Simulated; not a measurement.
A set of 12 reactions (ligand exchange), with CCSD(T)/CBS values in kJ/mol:

```tsv
reaction	ΔE
`CC[N](C)[SnH]([F])[Cl]` + CH₃OH → `C[O][SnH]([F])[Cl]` + `CCNC`	-14.0
`BCBCC` + H–F → `BCBF` + `CC`	-144.1
`C[CH2][SnH2][SiH3]` + `C/N=C\N` → `C/N=C/N[SiH3]` + `C[CH2][SnH3]`	-31.0
`N[Si@H](Cl)/C=C\[Si@@H](N)Cl` + `N[SiH](N)F` → `N[Si@H](F)N[Si@@H](N)Cl` + `C=C[SiH](N)Cl`	-73.3
`C=C[CH2][Ge]([CH3])([F])[O]C` + `CCNC` → `CC[N](C)[Ge]([CH3])([F])[O]C` + `C=CC`	-22.1
`CNBF` + `CC[SeH]` → `CC[Se]BF` + CH₃NH₂	62.8
`BC#CC` + `CN[SiH3]` → `BN(C)[SiH3]` + `C#CC`	-90.9
`C[SiH2]/C(F)=C\F` + `CN[SiH3]` → `C[SiH2]N(C)[SiH3]` + `F/C=C/F`	-56.5
`N[SiH]` + `CNC` → `CN(C)[SiH]` + NH₃	-15.2
`CN([SiH3])[SiH2]O` + `C[SiH](O)O` → `C[SiH](O)O[SiH2]O` + `CN[SiH3]`	-55.7
`Cl[Si](Cl)(Cl)[SnH3]` + HI → `Cl[Si](Cl)(Cl)I` + `[SnH4]`	-46.1
`CC[O][SnH2][CH3]` + `C=N` → `C=[N][SnH2][CH3]` + `CCO`	29.4
```

Computed with an electronic-structure code on PBE0-D4/def2-TZVP structures; ΔE is electronic, products minus reactants. CCSD(T)/CBS is the MP2 limit (def2-TZVPP, def2-QZVPP) plus CCSD(T) − MP2 in def2-TZVPP, frozen cores. This one scheme is used for every species. Double bonds are as drawn, so ΔE can hold a change between cis and trans. DFT in def2-TZVPP. Elements past krypton have def2 core potentials. For Ge, I, Se, Sn outer-core shells are correlated without core-valence functions, which leaves a few kJ/mol of doubt a bond. Scalar relativity is left out up to krypton. One conformer a species, not always the lowest.

(1) Give the mean, mean absolute and largest difference (level minus CCSD(T)/CBS, kJ/mol) for: PBE-D4, r2SCAN-D4, ωB97M-V, B2PLYP, PBE, r2SCAN, PBE0, HF/def2-TZVPP, MP2/def2-TZVPP, SCS-MP2/def2-TZVPP, HF/def2-QZVPP, MP2/def2-QZVPP, HF/CBS(def2), CCSD/CBS(def2). (Best estimate.)

The largest T1 diagnostic in the set is 0.015, for `N[SiH]` (customary mark 0.02).

CCSD(T)/CBS is a level of theory with its own doubt, and the functionals carry their triple-zeta basis error, so these figures describe this set and don't rank the functionals.

Results:

(1) The program gave:
```
             level  mean  mean absolute  largest
            PBE-D4   4.4            6.7     15.6
         r2SCAN-D4   0.3            4.4     12.8
           ωB97M-V  -0.5            3.9     -7.6
            B2PLYP  -1.1            5.7    -14.8
               PBE   4.6            8.8     15.1
            r2SCAN   0.3            5.2     13.6
              PBE0   2.8            6.6     12.8
     HF/def2-TZVPP  -4.9           14.7    -28.7
    MP2/def2-TZVPP  -2.5            3.5     -8.2
SCS-MP2/def2-TZVPP  -3.1            3.7    -11.8
     HF/def2-QZVPP  -5.3           15.1    -28.6
    MP2/def2-QZVPP  -1.9            2.9     -9.4
      HF/CBS(def2)  -5.3           15.2    -28.6
    CCSD/CBS(def2)  -0.2            2.1      4.3
```

Wall times of runs on species here (2 to 23 atoms): PBE-D4/def2-TZVPP single point (45 runs), 0.2 to 38 s each on 2 to 6 threads, plus one NVIDIA H100 GPU for 10 of the runs; B97M-V/def2-TZVPP single point (35 runs), 0.45 to 20 s each on 2 to 6 threads, plus one NVIDIA H100 GPU for 5 of the runs; MP2/def2-QZVPP single point (35 runs), 3.8 to 44 s each on 2 to 6 threads, plus one NVIDIA H100 GPU for 10 of the runs; PBE0-D4/def2-TZVP vibrational analysis (33 runs), 1.2 s to 6.9 min each on 2 to 4 threads, plus one NVIDIA H100 GPU for 3 of the runs. They ran on various AMD EPYC, Arm Neoverse and Intel Xeon processors (where recorded). Some hosts and some GPUs were shared with other jobs. The program was a development build.
